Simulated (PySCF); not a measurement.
C2HCl2, SMILES Cl[C]=CCl (connectivity only; charge and spin as stated), charge +1, multiplicity 1. The structure is a stationary point at B3LYP-D3(BJ)/def2-SVP. The spin state was assumed, not searched. The isomer is the one that the SMILES or the coordinates give; other isomers of the formula were not compared.

The numbers are results of B3LYP-D3(BJ)/def2-SVP run with PySCF, not measurements.

Harmonic wavenumbers (cm⁻¹): 88, 258, 487, 722, 732, 897, 1146, 1844, 3090. Rotational constants (GHz): 30.25, 1.702, 1.611; symmetry number 1.

**Question.** Work out the zero-point energy and the ideal-gas rigid-rotor harmonic-oscillator thermochemistry at 298.15 K and 1 atm.

**Answer.** ZPE = ½ Σ hcν = ½ × 9265 cm⁻¹ = 55.41 kJ/mol. H − E(el) = 69.92 kJ/mol. Entropy in J/(mol K): translation 165.66, rotation 107.79, vibration 28.50, total 301.95. G − E(el) = -20.11 kJ/mol. Cp = 63.84 J/(mol K). Modes under 150 cm⁻¹ make the vibrational entropy uncertain.
